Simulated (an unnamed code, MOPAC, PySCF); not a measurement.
System: C$_{5}$H$_{8}$ (charge 0, singlet). SMILES: C=C/C=C\C
Coordinates optimised at B3LYP-D3(BJ)/def2-TZVP (unnamed code):
```xyz
13

C      2.3767    -0.1883     0.1609
C      1.0501    -0.3386     0.1786
C      0.1174     0.6739    -0.2797
C     -1.2188     0.5882    -0.2895
C     -2.0607    -0.5604     0.1651
H      3.0414    -0.9663     0.5113
H      2.8364     0.7220    -0.2065
H      0.6386    -1.2683     0.5559
H      0.5694     1.5897    -0.6497
H     -1.7699     1.4435    -0.6685
H     -2.7426    -0.2459     0.9609
H     -2.6871    -0.9258    -0.6541
H     -1.4742    -1.3980     0.5379
```
Charge 0, spin multiplicity 1.

Unscaled harmonic wavenumbers (cm⁻¹) in rising order, each level at the stationary point that it reaches from this structure (no distance between atoms moves by over 0.3 Å); the order of modes can differ between levels, and a negative number is imaginary. B3LYP-D3(BJ)/def2-TZVP (PySCF, at the structure above): 118, 143, 224, 361, 393, 622, 644, 805, 897, 936, 967, 992, 1038, 1063, 1068, 1196, 1292, 1330, 1400, 1421, 1475, 1482, 1492, 1660, 1712, 3020, 3056, 3115, 3130, 3138, 3149, 3160, 3225.

AM1 (MOPAC): 34, 50, 244, 335, 417, 606, 654, 810, 950, 971, 985, 1050, 1060, 1080, 1159, 1247, 1317, 1331, 1378, 1383, 1396, 1442, 1483, 1840, 1900, 3039, 3054, 3133, 3143, 3153, 3159, 3182, 3216. Zero-point energy 71.8 against 71.1 kcal/mol; where all levels lie over 400 cm⁻¹, the wavenumbers are on average 1.017 times those of B3LYP-D3(BJ)/def2-TZVP.

HF/3-21G (unnamed code): 108, 129, 248, 399, 434, 676, 713, 902, 928, 1023, 1102, 1150, 1171, 1181, 1210, 1295, 1430, 1477, 1555, 1583, 1626, 1661, 1663, 1812, 1881, 3190, 3227, 3286, 3306, 3315, 3332, 3354, 3395. Zero-point energy 76.9 against 71.1 kcal/mol; where all levels lie over 400 cm⁻¹, the wavenumbers are on average 1.094 times those of B3LYP-D3(BJ)/def2-TZVP.

HF/6-31G* (unnamed code): 116, 135, 238, 396, 416, 657, 700, 883, 950, 1030, 1065, 1111, 1148, 1155, 1179, 1287, 1402, 1445, 1523, 1570, 1609, 1628, 1637, 1826, 1906, 3198, 3240, 3296, 3320, 3330, 3345, 3366, 3413. Zero-point energy 76.5 against 71.1 kcal/mol; where all levels lie over 400 cm⁻¹, the wavenumbers are on average 1.084 times those of B3LYP-D3(BJ)/def2-TZVP.

B3LYP/6-31G* (unnamed code): 124, 150, 221, 360, 389, 618, 645, 808, 899, 923, 973, 994, 1046, 1071, 1073, 1202, 1304, 1335, 1413, 1445, 1491, 1511, 1520, 1680, 1733, 3033, 3074, 3131, 3144, 3159, 3164, 3174, 3244. Zero-point energy 71.6 against 71.1 kcal/mol; where all levels lie over 400 cm⁻¹, the wavenumbers are on average 1.006 times those of B3LYP-D3(BJ)/def2-TZVP.
